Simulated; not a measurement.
Ts16+, 101 electrons, occupied as [Rn] 5f(5/2: 5, 7/2: 8) 6d(3/2: 2, 5/2: 0) (not the ground configuration). All-electron calculation, Dirac Kohn-Sham, relativistic LDA (MacDonald-Vosko exchange, VWN5 correlation), spin-unpolarised, spherical densities, finite nucleus; Fermi nuclear charge, rms radius 6.13 fm (estimated from 0.836 A^(1/3) + 0.57 fm). Program: a radial shooting solver on a logarithmic mesh with Libxc functionals.

Unscreened Slater integrals over Kohn-Sham orbitals (eV). Large and small components are both included. Empty in this configuration: 6d5/2.

integral          value
F0(6d3/2,6d3/2)  22.239
F2(6d3/2,6d3/2)  12.192
F0(6d3/2,6p3/2)  23.270
F2(6d3/2,6p3/2)  12.638
G1(6d3/2,6p3/2)  15.758
G3(6d3/2,6p3/2)  10.137
F0(6d3/2,5f7/2)  26.517
F2(6d3/2,5f7/2)  9.7415
G3(6d3/2,5f7/2)  3.1406
G5(6d3/2,5f7/2)  2.6369
F0(6d3/2,5f5/2)  26.620
F2(6d3/2,5f5/2)  9.5889
G1(6d3/2,5f5/2)  3.0298
G3(6d3/2,5f5/2)  3.0055
F0(6d3/2,6d5/2)  21.830
F2(6d3/2,6d5/2)  11.947
G2(6d3/2,6d5/2)  11.863
G4(6d3/2,6d5/2)  8.2714
F0(6p3/2,6p3/2)  24.534
F2(6p3/2,6p3/2)  13.538
F0(6p3/2,5f7/2)  28.647
F2(6p3/2,5f7/2)  11.531
G2(6p3/2,5f7/2)  4.4704
G4(6p3/2,5f7/2)  3.8531
F0(6p3/2,5f5/2)  28.772
F2(6p3/2,5f5/2)  11.368
G2(6p3/2,5f5/2)  4.2174
G4(6p3/2,5f5/2)  3.6732
F0(6p3/2,6d5/2)  22.775
F2(6p3/2,6d5/2)  12.222
G1(6p3/2,6d5/2)  14.770
G3(6p3/2,6d5/2)  9.5207
F0(5f7/2,5f7/2)  39.733
F2(5f7/2,5f7/2)  20.478
F4(5f7/2,5f7/2)  13.812
F6(5f7/2,5f7/2)  10.341
F0(5f7/2,5f5/2)  40.138
F2(5f7/2,5f5/2)  20.658
F4(5f7/2,5f5/2)  13.929
G2(5f7/2,5f5/2)  20.573
G4(5f7/2,5f5/2)  13.880
G6(5f7/2,5f5/2)  10.393
F0(5f7/2,6d5/2)  25.748
F2(5f7/2,6d5/2)  9.1390
F4(5f7/2,6d5/2)  4.8967
G1(5f7/2,6d5/2)  2.7490
G3(5f7/2,6d5/2)  2.7813
G5(5f7/2,6d5/2)  2.3624
F0(5f5/2,5f5/2)  40.559
F2(5f5/2,5f5/2)  20.865
F4(5f5/2,5f5/2)  14.070
F0(5f5/2,6d5/2)  25.844
F2(5f5/2,6d5/2)  8.9940
F4(5f5/2,6d5/2)  4.7742
G1(5f5/2,6d5/2)  2.6077
G3(5f5/2,6d5/2)  2.6674
G5(5f5/2,6d5/2)  2.2744
F0(6d5/2,6d5/2)  21.453
F2(6d5/2,6d5/2)  11.772
F4(6d5/2,6d5/2)  8.2042

Cost: the calculation behind this took 0.25 s (wall time) on one thread (processor not recorded).
